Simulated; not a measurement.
Correlation energies from several functionals, in hartree. Species: Cs [Xe] 6s1; Fr [Rn] 7s1. All-electron calculation, non-relativistic Kohn-Sham, exchange-only B88, spin-polarised, spherical densities, point nucleus. Program: a radial shooting solver on a logarithmic mesh with Libxc functionals. Every spin shell is full or empty, so the densities are truly spherical. Functionals are evaluated on that one density, not self-consistently.

functional	Cs	Fr
PW92	-5.2559	-9.0757
PZ	-5.2566	-9.0863
Wigner	-2.9006	-4.6652
Chachiyo	-5.1886	-8.9792
PBE	-2.9535	-5.3659
PBEsol	-3.3387	-6.0015
LYP	-2.7790	-4.7023
P86	-3.3542	-6.0344
PW91	-3.1888	-5.7534
AM05	-4.9023	-8.5618
OP (B88)	-2.6979	-4.6116
TPSS	-2.9539	-5.3620
revTPSS	-2.9895	-5.4076
SCAN	-2.9510	-5.3963
r2SCAN	-2.9700	-5.4168

Run times: of two timed runs behind this, the shorter took 0.28 s of wall time and the longer 0.34 s, on one thread (processor not recorded).
